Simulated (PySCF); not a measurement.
Predicted microwave data (PBE0/pcSseg-1 in PySCF (dipole) on a GFN2-xTB geometry, gas phase) for one isomer of C6H14NP:

| Quantity | Value |
| --- | --- |
| Rotational constants | A = 1825, B = 1399, C = 1037 MHz |
| Dipole components | \|μa\| = 0.39 D, \|μb\| = 0.64 D, \|μc\| = 1.18 D |
| Inertial defect | -150.67 u·Å² |
| κ | -0.08 |

Question: Which candidate fits, each taken in the one conformer that was computed?
A. `[CH2:1]=[CH:2][P@@:3]([CH3:4])(=[NH:5])[CH:6]([CH3:7])[CH3:8]` with C1–C2–P3–C4 -122°, C2–P3–C6–C7 54°
B. `[CH3:1]/[CH:2]=[P:3]\[N:4]([CH2:5][CH3:6])[CH2:7][CH3:8]` with C2–P3–N4–C5 -143°, P3–N4–C5–C6 56°, P3–N4–C7–C8 75°
C. `[CH2:1]=[CH:2][CH2:3][P:4]([CH3:5])[N:6]([CH3:7])[CH3:8]` with C1–C2–C3–P4 112°, C2–C3–P4–C5 -64°, C3–P4–N6–C7 161°
D. `[CH3:1][CH:2]([CH3:3])[P@@:4]1(=[NH:5])[CH2:6][C@H:7]1[CH3:8]` with C1–C2–P4–N5 85°
E. `[CH2:1]=[CH:2][P:3]([CH3:4])[CH2:5][N:6]([CH3:7])[CH3:8]` with C1–C2–P3–C4 30°, C2–P3–C5–N6 -164°, P3–C5–N6–C7 -69°

Answer: B. It is C/C=P\N(CC)CC, an asymmetric top, point group C1. The candidates at the same level (rigid rotor, commonest isotopes):

| SMILES | A (MHz) | B (MHz) | C (MHz) | μa (D) | μb (D) | μc (D) | Δ (u·Å²) | point group | rotor |
| --- | --- | --- | --- | --- | --- | --- | --- | --- | --- |
| C/C=P\N(CC)CC | 1825 | 1399 | 1037 | 0.39 | 0.64 | 1.18 | -150.67 | C1 | asymmetric top |
| C=C[P@@](C)(=N)C(C)C | 1926 | 1402 | 1259 | 1.91 | 1.43 | 2.29 | -221.52 | C1 | asymmetric top |
| CC(C)[P@@]1(=N)C[C@H]1C | 1888 | 1559 | 1214 | 1.01 | 2.84 | 0.42 | -175.62 | C1 | asymmetric top |
| C=CP(C)CN(C)C | 3366 | 894.1 | 869.6 | 0.73 | 0.99 | 0.61 | -134.21 | C1 | near-prolate asymmetric top |
| C=CCP(C)N(C)C | 3216 | 1002 | 856.8 | 0.49 | 0.00 | 0.63 | -71.91 | C1 | asymmetric top |

`C=CP(C)CN(C)C` has A 84 % too high; `CC(C)[P@@]1(=N)C[C@H]1C` has C 17 % too high; `C=C[P@@](C)(=N)C(C)C` has C 21 % too high; `C=CCP(C)N(C)C` has A 76 % too high. No structure here is proved a minimum.

Cost: 5 timed runs behind this (PBE0/pcSseg-1 NMR shielding; inputs of 22 atoms) took 38 s to 1.9 min of wall time each (median 42 s), on one thread of Arm Neoverse V1 or Arm Neoverse V2 (where recorded). Some hosts were shared with other jobs, which can slow a run.
